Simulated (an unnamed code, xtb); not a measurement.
One start relaxed at several levels (xtb for GFN2-xTB, else the unnamed code in def2-TZVP; the unnamed code runs restricted): C5H6, drawn as CCC1=C=C1.

```xyz
11

C      0.2115    -0.6087     1.2948
C      0.7107     1.2320    -1.6985
C     -0.4699     1.7069    -1.4428
C     -0.2745     0.5865    -0.8184
C     -0.7155    -0.5092     0.0904
H      0.2017     0.3429     1.8686
H     -0.1311    -1.4288     1.9604
H      1.2498    -0.8282     0.9653
H      1.6746     1.2800    -2.1860
H     -1.7515    -0.3041     0.4338
H     -0.7057    -1.4692    -0.4676
```
Charge 0, spin multiplicity 1.

Bonds are judged by distance (1.2 times the sum of covalent radii, 1.32 for bridging hydrogen, 1.5 where pieces are held stiffly; atoms across a flat four-ring of two O, N, S or halogen bridges, and doubly bridged s-block atoms, are not joined).

| level | first stationary point | lowering from it (kcal/mol) | final structure | point group | C–C bonds (Å) | C–H bonds (Å) | lowest mode (cm⁻¹) | rough cost (core-s, shared machine) |
|---|---|---|---|---|---|---|---|---|
| GFN2-xTB | minimum | 0.0 | same bonds | Cs | 1.349 to 1.527 | 1.064 to 1.095 | 69 | - |
| PBE0-D3(BJ) | minimum | 0.0 | same bonds | Cs | 1.326 to 1.519 | 1.080 to 1.096 | 62 | 700 |

"Same bonds" means the same connectivity only. At both levels the ring bond drawn single becomes the shortest C–C bond, and the two bonds to the bare carbon lengthen: the minimum is the singlet carbene ethylcyclopropenylidene, not the cyclic allene as drawn.

GFN2-xTB: Another start of this set ends 47.9 kcal/mol lower at this level (C#CC1CC1; Cs).
PBE0-D3(BJ): Another start of this set ends 37.5 kcal/mol lower at this level (C=C=CC=C; Cs).
